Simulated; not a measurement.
Reactions of C₄H₇FSi (`C=C[SiH](F)C=C`).

Isolated molecules relaxed with PBE0-D4/def2-TZVP; ΔE leaves out vibrations. CBS: MP2 limit from def2 TZ/QZ plus the TZ coupled-cluster correction, frozen cores. This one scheme is used for every species. Functionals use def2-TZVPP. Elements past krypton have def2 core potentials. For Br, Sn outer-core shells are correlated without core-valence functions, which leaves a few kJ/mol of doubt a bond. Scalar relativity is left out up to krypton. Each species was taken in one conformer, which may not be the lowest.

| reaction | CCSD(T)/CBS(def2) (eV) |
| --- | --- |
| `C=C[SiH](F)C=C` → `CC(F)C1=C[SiH2]1` | 2.89 |
| `C=C[SiH](F)C=C` + `BO` → `BO[SiH](F)C=C` + `C=C` | -1.03 |
| `C=C[SiH](F)C=C` + `CO[Si](N)(O)F` → `C=C[SiH](F)OC` + `C=C[Si](N)(O)F` | 0.05 |
| `C=C[SiH](F)C=C` + `F[CH2][SnH3]` → `C=C[SiH](F)F` + `C=C[CH2][SnH3]` | -2.45 |
| `C=C[SiH](F)C=C` + CH₃OH → `C=C[SiH](F)OC` + `C=C` | -1.11 |
| `C=C[SiH](F)C=C` + HCl → `C=C[SiH](Cl)C=C` + H–F | ? |
| `C=C[SiH](F)C=C` + BH₃ → `B[SiH](F)C=C` + `C=C` | 0.31 |
| `C=C[SiH](F)C=C` + H–F → `C=C[SiH](F)F` + `C=C` | -1.50 |
| `C=C[SiH](F)C=C` + `N#COCO` → `C=C[SiH](F)C#N` + `C=COCO` | ? |
| `C=C[SiH](F)C=C` + HBr → `C=C[SiH](Br)C=C` + H–F | ? |

(1) Fill in the missing values. (An estimate is asked.)

Largest T1 diagnostic: 0.014, for `BO`.

Answers

(1) The program gave: `C=C[SiH](F)C=C` + HCl → `C=C[SiH](Cl)C=C` + H–F: +0.35 eV; `C=C[SiH](F)C=C` + `N#COCO` → `C=C[SiH](F)C#N` + `C=COCO`: -0.67 eV; `C=C[SiH](F)C=C` + HBr → `C=C[SiH](Br)C=C` + H–F: +0.34 eV.

Wall times of runs on species here (2 to 13 atoms): PBE0-D4/def2-TZVPP single point (22 runs), 0.15 to 8.5 s each on 2 to 4 threads, plus one NVIDIA H100 GPU for 3 of the runs; CCSD(T)/def2-TZVPP single point (22 runs), 0.25 s to 13 min each on 2 to 4 threads, plus one NVIDIA H100 GPU for 3 of the runs. They ran on various AMD EPYC, Arm Neoverse and Intel Xeon processors (where recorded). Some hosts and some GPUs were shared, so the times are rough. The program was a development build.
